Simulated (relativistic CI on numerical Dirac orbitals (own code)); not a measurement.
**One change at a time: Md LXXXIV**

Base calculation: Dirac-Coulomb-Breit CI, orbitals from a KLI potential per configuration, a model potential for QED, unscaled Slater integrals.

CI space (outside the closed core [Ne]): 3s²3p⁶, 3s²3p⁵3d, 3s3p⁶3d, 3s²3p⁵4s, 3s²3p⁵4p, 3s²3p⁵4d, 3s²3p⁵4f, 3s3p⁶4s, 3s3p⁶4p, 3p⁶3d4p, 3s3p⁶4d, 3s3p⁶4f, 3s²3p⁵5s, 3s²3p⁵5p, 3s²3p⁵5d, 3s²3p⁵5f, 3s²3p⁵5g, 3s3p⁶5s, 3s²3p⁵6s, 3s²3p⁵6p, 3s3p⁶5p, 3s²3p⁵6d, 3p⁶3d², 3p⁵3d³, 3p⁵3d²4s, 3p⁵3d²4p, 3p⁵3d²4d, 3p⁵3d²4f, 3p⁶3d4s, 3p⁵3d4s², 3p⁵3d4s4p, 3p⁵3d4s4d, 3p⁵3d4s4f. Double excitations out of closed p, d and f shells are left out; levels of such configurations are missing from the list, as are those of other unlisted configurations, and high levels can miss mixing partners. These lack a partner that the ground configuration has and come out too high: 3s²3p⁵5s, 3s²3p⁵5p, 3s²3p⁵5d, 3s²3p⁵5f, 3s²3p⁵5g.

Variants: (1) P86 correlation estimate; (2) Breit term removed; (3) configuration mixing switched off. Shifts of the energy above 3s²3p⁶ ¹S0, in eV, for the lowest level and the first level of each name with at least 55 % of one term (blank where a level changes its place among those of its configuration and J or its character, or is not in the variant):

| Level | Base | Δ(1) | Δ(2) | Δ(3) |
| --- | --- | --- | --- | --- |
| 3s²3p⁶ ¹S0 | 0.00 | 0.00 | 0.00 | 0.00 |
| 3s²3p⁵3d ³P°0 | 358.52 | +0.53 | +1.55 | -0.86 |
| 3s²3p⁵3d ³P°1 | 377.38 | +0.53 | +3.08 | -0.86 |
| 3s²3p⁵3d ³F°4 | 698.22 | +0.53 | +11.30 | -0.75 |
| 3s²3p⁵3d ³D°3 | 723.60 | +0.53 | +9.58 | -0.88 |
| 3s²3p⁵3d ¹P°1 | 767.44 | +0.53 | +9.13 | -0.88 |
| 3s²3p⁵3d ³F°2 | 2019.36 | +0.53 | +20.63 | -0.78 |
| 3s3p⁶3d ³D1 | 2388.08 | +0.69 | +5.92 | -0.36 |
| 3s3p⁶3d ³D2 | 2399.52 | +0.69 | +7.06 | -0.38 |
| 3s3p⁶3d ³D3 | 2717.50 | +0.69 | +13.27 | -0.40 |
| 3s3p⁶3d ¹D2 | 2739.75 | +0.69 | +12.24 | -0.37 |
| 3s²3p⁵4s ³P°2 | 4737.55 | +1.84 | +9.45 | -0.53 |
| 3s²3p⁵4s ¹P°1 | 4743.81 | +1.84 | +9.55 | -0.56 |
| 3p⁶3d² ³F2 | 4800.73 | +1.28 | +13.26 | +0.42 |

At this charge energies of transitions that change n are usually good to better than 1 %, and those within a shell (Δn = 0) to a few per cent.

Ionisation energy from the two ground configurations alone: base 12132.4 eV; P86 correlation estimate 12134.8 eV; Breit term removed 12150.6 eV. The NIST ASD value (theoretical) is 12130 eV.

LS names give the leading component of a level, which can be under half, so a name can repeat, a term be missing and a line seem to break the LS rules.

Run times: 4 timed runs behind this took 1.4 to 4.5 s of wall time each, on one thread of Arm Neoverse V1. The hosts were shared with other jobs, which can slow a run.
